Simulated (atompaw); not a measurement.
## V (Z = 23) PAW (atompaw): all-electron and pseudo phase curves

| Property | Result |
| --- | --- |
| Element | V (Z = 23) |
| Generator | atompaw 4.2.0.5 |
| Type | PAW |
| Functional | PBE |
| Relativity | scalar-relativistic |
| Frozen core | [Ar] |
| Valence charge | 5 |
| Reference configuration | 3d3 4s1.5 4p0 (charge +0.5) |
| Partial waves | 4s (bound): rc 2.90 bohr; 4s channel at 0.05 Ry: rc 2.90 bohr; 4p (bound, empty): rc 3.00 bohr; 4p channel at 2.55 Ry: rc 3.00 bohr; 3d (bound): rc 1.25 bohr; 3d channel at 1.55 Ry: rc 1.25 bohr |
| Local potential | ultrasoft scheme with l = 3 at 0 Ry, radius 2.80 bohr |
| Core correction | smooth core density matched at 2.90 bohr |
| Augmentation charge | besselshape compensation charge, radius 2.35 bohr; PAW radius 3.00 bohr; waves and projectors: custom rrkj vanderbiltortho |

The phase is arctan(r·u′/u) with u = r·R(r), unwrapped; energies in Ry, scanned from -3 to 5 Ry. A pole is an energy at which the radial function vanishes at the test radius. The pseudo phase is shifted by a multiple of π to meet the all-electron one at the reference energy, and phase errors are pseudo minus all-electron; the curves can meet again beyond the range given. Levels narrower than the energy grid can be missing from the lists of poles.

Question: For each channel, where are the poles, and over which energies does the pseudopotential scatter like the atom?

Answer:

```
channel  radius (bohr)  reference energy (Ry)  poles, all-electron  poles, pseudo  unbroken range about the reference energy with phases within 0.05 rad  phase error 1 Ry above the reference energy (rad)
      s           3.01                  -0.57                 0.76     0.76, 3.28                                                              below 2.3                                             -0.000
      p           3.01                  -0.30                 1.54           1.53                                                              below 3.7                                             -0.002
      d           3.01                  -0.64          -0.53, 2.88    -0.53, 2.85                                                              below 4.2                                             -0.004
```

Phases in the p channel:

| E (Ry) | all-electron | pseudo |
| --- | --- | --- |
| -3.00 | 1.363 | 1.355 |
| -2.52 | 1.334 | 1.330 |
| -2.04 | 1.297 | 1.294 |
| -1.56 | 1.239 | 1.237 |
| -1.08 | 1.131 | 1.130 |
| -0.60 | 0.861 | 0.860 |
| -0.12 | -0.146 | -0.146 |
| 0.36 | -1.145 | -1.147 |
| 0.84 | -1.418 | -1.419 |
| 1.32 | -1.534 | -1.535 |
| 1.80 | -1.608 | -1.608 |
| 2.28 | -1.670 | -1.670 |
| 2.76 | -1.740 | -1.740 |
| 3.24 | -1.845 | -1.849 |
| 3.72 | -2.081 | -2.123 |
| 4.20 | -2.986 | -3.395 |
| 4.68 | -4.141 | -4.344 |

Timing: the atompaw run behind this took 2 s (wall time) on one thread (processor not recorded).
